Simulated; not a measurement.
Q: All-electron atom: a nucleus of charge 91.6 with 91 electrons in [Rn] 5f3 7s2. All-electron calculation, Dirac Kohn-Sham, PBE, spin-unpolarised, spherical densities, point nucleus; open shells fill j = l - 1/2 first. Program: a radial shooting solver on a logarithmic mesh with Libxc functionals. Some entries of the table are withheld. Estimate them.

orbital  occ.  eigenvalue (eV)  <r> (bohr)
1s1/2       2        -114613.5     0.01372
2s1/2       2              (1)     0.05687
2p1/2       2        -20597.69     0.04609
2p3/2       4        -16849.89     0.05627
3s1/2       2        -5387.086         (2)
3p1/2       2        -5037.402      0.1392
3p3/2       4        -4174.836      0.1575
3d3/2       4        -3622.689      0.1358
3d5/2       6        -3447.392      0.1413
4s1/2       2        -1369.878      0.3221
4p1/2       2        -1212.781      0.3207
4p3/2       4        -988.4383      0.3571
4d3/2       4        -738.7034      0.3541
4d5/2       6        -697.4212      0.3651
4f5/2       6        -369.3988      0.3551
4f7/2       8        -358.6909      0.3605
5s1/2       2        -304.6187      0.6738
5p1/2       2        -244.0164      0.7019
5p3/2       4        -191.3946      0.7812
5d3/2       4        -103.0279      0.8787
5d5/2       6         -95.2664      0.9072
6s1/2       2         -49.6754       1.495
6p1/2       2         -32.4182         (3)
6p3/2       4         -23.9791         (4)
7s1/2       2          -7.2311       3.916
5f5/2       3          -6.0816       1.548
5f7/2       0          -5.3360       1.609

A: 
(1) 2s1/2 eigenvalue (eV): -21370.00
(2) 3s1/2 <r> (bohr): 0.1481
(3) 6p1/2 <r> (bohr): 1.677
(4) 6p3/2 <r> (bohr): 1.918

Run time: the run behind this needed 0.2 s of wall time on one thread (processor not recorded).
